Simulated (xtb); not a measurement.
C36H74, SMILES CCCCCCCCCCCCCCCCCCCCCCCCCCCCCCCCCCCC. All values are semi-empirical tight-binding results from xtb (GFN2-xTB unless named), good for trends rather than for accurate numbers. The structure is a stationary point at GFN2-xTB. One conformer was computed; it need not be the lowest.

**Question.** Estimate the properties. (Estimate from the structure and the level; the computed values follow.)

**Answer.** 
point group as xtb finds it: Cs
orbital gap: 11.54 eV
dipole moment: 0.01 D
zero-point energy: 647.2 kcal/mol
G − E(el) at 298.15 K (modified RRHO): 593.0 kcal/mol
static polarisability (D4 model): 425.0 bohr³
solvation energy, GFN2-xTB/ALPB(water): -2.9 kcal/mol
solvation energy, GFN2-xTB/ALPB(chcl3): -30.7 kcal/mol

Computed IR lines (harmonic; lines under 4 % of the strongest left out, lines within 3 cm⁻¹ merged):
ν (cm⁻¹): 768 (w), 2978 (w), 2982 (vs), 2988 (w), 2993 (s), 3030 (m), 3038 (w) (against the strongest line: vs over 80 %, s over 45 %, m over 15 %, w over 4 %, vw less)
